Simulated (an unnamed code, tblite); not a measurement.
Cost and result up the ladder for ZrMeF3 (CH₃F₃Zr) (8 atoms). Total charge 0; singlet. Geometry: PBE0-D4/def2-SVP.

```xyz
8

Zr    0.740    0.575    0.477
C    -0.807   -0.628   -0.521
H    -1.694   -0.015   -0.762
H    -1.139   -1.463    0.122
H    -0.429   -1.060   -1.465
F     2.158   -0.622    0.882
F    -0.077    1.295    2.035
F     1.249    1.917   -0.769
```

The unnamed code on 4 threads of Arm Neoverse V2 on a shared host; xTB runs through tblite. Times are rough, summed over both states, and most runs start from the orbitals of an earlier one. PBE0-D4/def2-TZVP serves as the yardstick here, not as an exact answer. The other state is a doublet.

In the def2 sets Zr takes a core potential; there is no spin–orbit coupling. The xTB rows come from tblite.

Raw xTB energies of ions are shifted by several eV.

```csv
level,functions,wall time,vertical IE (eV),difference from PBE0-D4/def2-TZVP (eV)
GFN2-xTB,28,-,14.94,4.26
GFN1-xTB,31,-,15.23,4.55
PBE-D4/def2-TZVP,182,4 s,10.53,-0.14
PBE0-D4/def2-TZVP,182,5.1 s,10.68,0.00
r2SCAN-D4/def2-TZVP (with forces),182,9.7 s,10.48,-0.19
```
